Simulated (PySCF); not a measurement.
Below is a simulated gas-phase Si 2p photoelectron spectrum of `[SiH3]C#C[SiH3]`.

Every computed line was given a Gaussian of 0.6 eV full width at half maximum and an area set by the number of equivalent atoms (split 2:1 within a doublet); the highest printed point is 100. Theory: PySCF 2.14.0, delta-SCF UKS SCAN, pcX-2 on the ionised atom, pcseg-1 elsewhere, spin-free X2C.

binding energy (eV), intensity and a bar:
```
    106.4          0 
    106.5          2 
    106.6          5 #
    106.7         11 ###
    106.8         23 #######
    106.9         42 #############
    107.0         65 ####################
    107.1         87 ##########################
    107.2        100 ##############################
    107.3        100 ##############################
    107.4         90 ###########################
    107.5         76 #######################
    107.6         65 ###################
    107.7         59 ##################
    107.8         57 #################
    107.9         52 ################
    108.0         43 #############
    108.1         32 #########
    108.2         20 ######
    108.3         11 ###
    108.4          5 #
    108.5          2 #
    108.6          1 
    108.7          0
```

Problem. Count the maxima, the lines and the sites behind this envelope.

Solution. The curve has 1 maximum (at 107.2 eV). Under it lie 2 lines from 1 inequivalent silicon site, drawn as a 2p3/2, 2p1/2 pair. At this width some lines have no maximum of their own.

Problem. Decompose the envelope and assign each component. Numbering: `[SiH3:1][C:2]#[C:3][SiH3:4]`.

Solution. 
```
position (eV)  relative area      line    atoms   environment
       107.23           1.33  Si 2p3/2  Si1/Si4  SiH3 silicon
       107.86           0.67  Si 2p1/2  Si1/Si4  SiH3 silicon
```

Problem. What are the centre and the root-mean-square width of the whole band?

Solution. The area-weighted mean of the lines is 107.44 eV. Their own spread about it is 0.29 eV (rms) and each Gaussian has σ = 0.6/2.355 = 0.25 eV; the variances add, which gives 0.39 eV.

The curve has no shake-up lines and no vibrational structure. Atoms equivalent by their bonding share one computed value, that of the first of them. For 2p shells one spin-free hole was relaxed; a mean-field spin–orbit operator and the ground-state splitting of the three 2p orbitals were then diagonalised within the shell. The shell's mean is (2 × 2p3/2 + 2p1/2)/3, and the degeneracies 2j + 1 give areas of 2:1. 2p1/2 minus 2p3/2 (ligand field included): Si 0.62 eV. Geometry: PBE0-D3(BJ)/def2-SVP; no solvent, vibrations or thermal averaging.

The run took 30 s on one thread of an x86-64 server, no GPU, shared host.
